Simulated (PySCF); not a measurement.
Several compounds and their computed core spectra got separated.

Theory: delta-SCF UKS SCAN, pcX-2 on the ionised atom, pcseg-1 elsewhere, spin-free X2C (PySCF). Geometries: PBE0-D3(BJ)/def2-SVP; isolated species, one conformer each.

Line lists (1s up to Mg, 2p3/2 beyond, nothing for Ge; areas count atoms within a level, one atom standing for each set equivalent by bonding):
1. C 1s: 291.48 eV; N 1s: 404.52 eV
2. B 1s: 197.38 eV; C 1s: 290.19 (area 1), 291.11 (area 1), 292.11 (area 1), 299.94 (area 1) eV; O 1s: 540.07 eV; F 1s: 694.26 eV
3. C 1s: 291.38 (area 1), 293.11 (area 1), 295.55 (area 1), 298.75 (area 1) eV; O 1s: 538.69 (area 1), 540.26 (area 1) eV; F 1s: 694.46 eV

Structures:
A. `[H]/N=[CH]\[GeH]([GeH3])[GeH3]`
B. `CCOC(=O)C(F)(F)F`
C. `CC#CBOC(F)(F)F`

Problem. Which list belongs to which compound?

Solution. 
- 1 = A: no other candidate has this set of levels. C 1s: 291.48 C=N carbon; N 1s: 404.52 C=N nitrogen.
- 2 = C: no other candidate has this set of levels. B 1s: 197.38 three-coordinate boron; C 1s: 290.19 alkyne carbon, 291.11 alkyne carbon, 292.11 propargylic carbon, 299.94 CF3 carbon; O 1s: 540.07 boron-bound oxygen; F 1s: 694.26 fluorine of a CF3 group (×3).
- 3 = B: no other candidate has this set of levels. C 1s: 291.38 methyl carbon, 293.11 sp3 carbon bound to oxygen, 295.55 ester carbonyl carbon, 298.75 CF3 carbon; O 1s: 538.69 ester carbonyl oxygen, 540.26 ester single-bonded oxygen; F 1s: 694.46 fluorine of a CF3 group (×3).

3 of these hole states are spin-contaminated (⟨S²⟩ up to 0.88, against 0.75; counted from 0.85) and less certain.

Time and hardware: 3 timed runs behind this (inputs of 13 to 14 atoms) took 41 s to 1.7 min of wall time each, on one thread of Arm Neoverse N1 (where recorded). Some hosts were shared, so the times are rough.
